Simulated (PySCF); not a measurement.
Molecule: SMILES C#[C][GaH-]1[Cl+][GaH2-][Cl+]1, C₂H₄Cl₂Ga₂.

Mapped SMILES: `[CH:1]#[C:2][GaH-:3]1[Cl+:4][GaH2-:5][Cl+:6]1`. Hydrogens are named by the atom that carries them. Ha(Ga5) is cis to C2 on the ring; Hb(Ga5) is trans to C2 on the ring.

Geometry PBE0-D3(BJ)/def2-SVP throughout; GIAO in PySCF, gas phase, one conformer, non-relativistic; equivalent atoms averaged; functional PBE0.

(1) How do the absolute shieldings σ depend on the basis set? (ppm; last column core-seconds on shared hosts with different chips, so compare them loosely)

(2) Which nucleus moves most, in ppm?

(3) Taking the largest basis, cc-pVTZ (270 functions), as the yardstick, rank the others by their worst heavy-atom deviation.

Answers

(1) 
```tsv
basis set	functions	C1	C2	Ga5	Ga3	Cl4/Cl6	H(Ga3)	Ha(Ga5)	Hb(Ga5)	H(C1)	core-s
STO-3G	68	129.7	167.7	-3594.2	-1720.9	1346.5	27.18	27.80	27.86	28.13	14
pcSseg-0	102	80.8	98.8	1628.8	1688.3	995.5	26.97	26.58	26.69	30.30	12
6-31G	106	101.1	114.0	1842.6	1898.1	944.4	26.58	26.41	26.45	29.96	22
6-31G*	136	100.8	111.9	1656.6	1674.2	935.2	26.33	26.04	26.07	29.78	32
cc-pVDZ	138	100.0	110.6	1676.5	1719.0	935.5	26.05	25.72	25.77	29.01	32
def2-SVP	148	98.0	107.5	1604.2	1669.2	954.1	26.13	25.76	25.81	29.18	30
pcSseg-1	184	79.9	91.2	1463.6	1514.4	924.4	26.28	25.92	25.97	28.91	52
aug-cc-pVDZ	208	102.4	108.8	1669.5	1690.9	932.3	25.86	25.60	25.65	29.09	36
def2-TZVP	256	85.8	93.3	1521.8	1560.8	916.6	26.08	25.80	25.85	29.28	78
cc-pVTZ	270	86.5	95.4	1580.4	1614.0	928.5	26.02	25.75	25.80	29.15	58
```

(2) Ga5 (Ga bonded to 2 Cl, 2 H, in a 4-membered ring): from -3594.2 ppm with STO-3G to 1842.6 ppm with 6-31G. The smallest spread is 1.32 ppm, at H(Ga3). Proton shifts span only some 12 ppm, so a few tenths of a ppm matter as much there as several ppm in carbon.

(3) def2-SVP 55.3 ppm (148 functions), def2-TZVP 58.6 ppm (256 functions), pcSseg-0 74.3 ppm (102 functions), 6-31G* 76.2 ppm (136 functions), aug-cc-pVDZ 89.0 ppm (208 functions), cc-pVDZ 105.0 ppm (138 functions), pcSseg-1 116.9 ppm (184 functions), 6-31G 284.2 ppm (106 functions), STO-3G 5174.6 ppm (68 functions).

Relativistic effects, spin–orbit coupling among them, are left out; they matter for Ga and for the light atoms bonded to it.

A small basis that lands close on one nucleus may do so by chance; judge by the trend and by all nuclei.

Hardware used for the timed runs behind this: one thread of Arm Neoverse N1 (where recorded). Some machines were shared with other jobs.
